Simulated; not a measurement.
Results of a calculation; reference values are marked as such.
Fractional charge and spin in the 6p shell of protactinium: the spin-up occupation runs from 2 to 3 and the spin-down occupation from 2 to 3; the fullest corner is Pa3+, [Hg] 5f(up 1, down 1) 6p(up 3, down 3). Level of theory: scalar-relativistic Kohn-Sham, PBE, spin-polarised, spherical densities, point nucleus (a radial shooting solver on a logarithmic mesh with Libxc functionals). Energy (eV) above the fullest corner. The planes named below are the two flat planes that join the four corners, with an edge along up + down = one added electron.

down \ up        2    2.25     2.5    2.75       3
2          111.747  95.152  79.292  64.161  49.756
2.25        95.152  79.346  64.267  49.910  36.269
2.5         79.292  64.267  49.961  36.369  23.485
2.75        64.161  49.910  36.369  23.534  11.398
3           49.756  36.269  23.485  11.398   0.000

Corners above the fullest one (they belong to Pa4+ and the next ion): (up 3, down 2) 49.756 eV, (up 2, down 3) 49.756 eV, (up 2, down 2) 111.75 eV. With half an added electron in each spin the energy lies 0.205 eV from the planes, and with half an added electron in spin up alone -1.460 eV. The planes are only a guide here: the flat-plane condition holds for ground states with one frontier orbital, while this shell lies below other occupied shells, so the corners above the fullest one are inner-hole states and not the ground states of those ions.

Cost: 15 timed runs behind this took 0.45 to 0.48 s of wall time each (median 0.47 s), on one thread (processor not recorded).
